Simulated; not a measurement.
Total energies of SiEt2(OEt)2 (C8H20O2Si) from the program at CAM-B3LYP-D4/def2-TZVP, gas phase (1 Eh = 27.2114 eV = 2625.5 kJ/mol). The reference geometry is relaxed at PBE-D4/def2-SVP.

Cartesian coordinates in Å:
```
Si 0.1215 -0.0719 0.2999
C 1.6850 -0.5185 1.2526
C 2.4197 -1.7753 0.7597
H 1.4266 -0.6076 2.3318
H 2.3510 0.3700 1.1776
H 3.3697 -1.9392 1.3094
H 1.8056 -2.6907 0.8857
H 2.6589 -1.6926 -0.3194
C -1.4139 -1.0771 0.7598
C -1.2995 -2.5884 0.5091
H -2.2620 -0.6486 0.1798
H -1.6612 -0.8762 1.8264
H -2.2535 -3.1182 0.7119
H -1.0144 -2.8049 -0.5412
H -0.5259 -3.0535 1.1544
O 0.5112 -0.2943 -1.3180
C -0.3588 0.0239 -2.3985
C 0.3915 -0.1390 -3.7099
H -1.2540 -0.6448 -2.3862
H -0.7351 1.0682 -2.2940
H -0.2649 0.0958 -4.5725
H 1.2687 0.5382 -3.7410
H 0.7591 -1.1792 -3.8218
O -0.2374 1.5707 0.4606
C -0.6353 2.2213 1.6556
C -0.8139 3.7072 1.3868
H -1.5904 1.7893 2.0435
H 0.1274 2.0722 2.4589
H -1.1251 4.2422 2.3071
H 0.1350 4.1512 1.0245
H -1.5855 3.8695 0.6074
```

```csv
state,geometry,energy (Eh)
charge 0 singlet,reference,-756.92384
charge 1 doublet,reference,-756.58323
charge -1 doublet,reference,-756.84520
free Si atom (triplet),–,-289.37687
free C atom (triplet),–,-37.83702
free H atom (doublet),–,-0.49881
free O atom (triplet),–,-75.07325
```

Single mean-field runs in def2-TZVP are fitted with def2-universal-jkfit.

Question: Work out the vertical ionisation energy to the doublet.

Answer: E(charge 1 doublet) − E(charge 0 singlet) = -756.58323 − (-756.92384) = 0.34061 Eh = 9.27 eV. For comparison, −ε of the highest occupied level is 8.70 eV at this level, 0.57 eV less.

Question: Work out the vertical electron affinity, to the doublet.

Answer: E(charge 0 singlet) − E(charge -1 doublet) = -756.92384 − (-756.84520) = -0.07864 Eh = -2.14 eV; negative, so the extra electron isn't bound. The basis lacks diffuse functions, which makes affinities too small.

Question: Give the fundamental gap IE − EA, the Mulliken electronegativity (IE + EA)/2 and the hardness (IE − EA)/2.

Answer: From the values in Eh: IE − EA = 0.34061 − (-0.07864) = 0.41925 Eh = 11.41 eV; (IE + EA)/2 = 3.56 eV; (IE − EA)/2 = 5.70 eV. The HOMO–LUMO gap of the same run is 10.33 eV, 1.08 eV smaller than the fundamental gap.

Question: What is the binding energy per atom against free atoms?

Answer: Atoms: 1 × (-289.37687) + 8 × (-37.83702) + 20 × (-0.49881) + 2 × (-75.07325) = -752.19573 Eh. Binding: -752.19573 − (-756.92384) = 4.72811 Eh = 128.66 eV, or 4.15 eV for each of 31 atoms (no zero-point energy, no counterpoise term).

At CAM-B3LYP-D4/def2-TZVP the highest occupied level of the charge -1 doublet lies above zero (up to 2.71 eV). By energy differences it is unbound by 2.14 eV (vertical, against the charge 0 singlet, at CAM-B3LYP-D4/def2-TZVP) and held by the finite basis.

Cost: 3 timed runs behind this (CAM-B3LYP-D4/def2-TZVP single point; inputs of 31 atoms) took 4.5 to 7 s of wall time each, on one NVIDIA H100 GPU, with 2 threads of AMD EPYC 7R13. Launch command: `dft run in.yaml --threads 2 --pin off --events-out ev --progress --plain --max-ram 31744MiB --backend cuda --devices 0, --max-vram 18GiB`. The hosts and some GPUs were shared, and the program was a development build.
